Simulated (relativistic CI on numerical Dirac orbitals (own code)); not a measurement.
# Radial parameters of Mt92+

Calculated at this level of theory: Dirac-Coulomb-Breit CI, KLI orbitals optimised for each configuration, a model potential for QED, unscaled Slater integrals (own radial code, finite nucleus).

Slater integrals F^k, G^k are unscaled and averaged over j, outside the closed core [Ne]; ζ comes from projecting the Hamiltonian with its Breit term on Σ l·s of the shell.

- 3s2 3p5: ζ(3p) = 1.358e+07 cm⁻¹; <r>(3p) = 0.1111, <r^2>(3p) = 0.01452 (bohr units).
- 3s2 3p4 3d: F^2(3p,3p) = 843600, ζ(3p) = 1.3581e+07, F^2(3p,3d) = 866890, G^1(3p,3d) = 914830, G^3(3p,3d) = 609540, ζ(3d) = 1.5142e+06 cm⁻¹; <r>(3p) = 0.1111, <r^2>(3p) = 0.01452, <r>(3d) = 0.1025, <r^2>(3d) = 0.01214 (bohr units).
- 3s 3p5 3d: G^1(3s,3p) = 1.106e+06, ζ(3p) = 1.3584e+07, G^2(3s,3d) = 778030, F^2(3p,3d) = 866790, G^1(3p,3d) = 914730, G^3(3p,3d) = 609450, ζ(3d) = 1.5196e+06 cm⁻¹; <r>(3s) = 0.1066, <r^2>(3s) = 0.01317, <r>(3p) = 0.1111, <r^2>(3p) = 0.01453, <r>(3d) = 0.1025, <r^2>(3d) = 0.01214 (bohr units).

Averages of the first 10 configurations, taken without configuration mixing, which lowers the lowest level and can move excited configurations by several eV; other configurations of the list can lie among them:

```tsv
Configuration	Parity	States	Average energy above the lowest level (eV)
3s2 3p5	odd	6	843.5
3s2 3p4 3d	even	150	2379.5
3s 3p6	even	2	2928.2
3s 3p5 3d	odd	120	4447.2
3s 3p4 3d2	even	1350	5980.6
3p6 3d	even	10	6554.4
3s2 3p4 4s	even	30	7209.0
3s2 3p3 3d 4p	even	1200	9561.4
3s2 3p4 4p	odd	90	8025.3
3s 3p4 3d 4s	even	600	10804.1
```

The calculation behind this took 1.4 s of wall time on one thread of Arm Neoverse V2. The host was shared, so the time is rough.
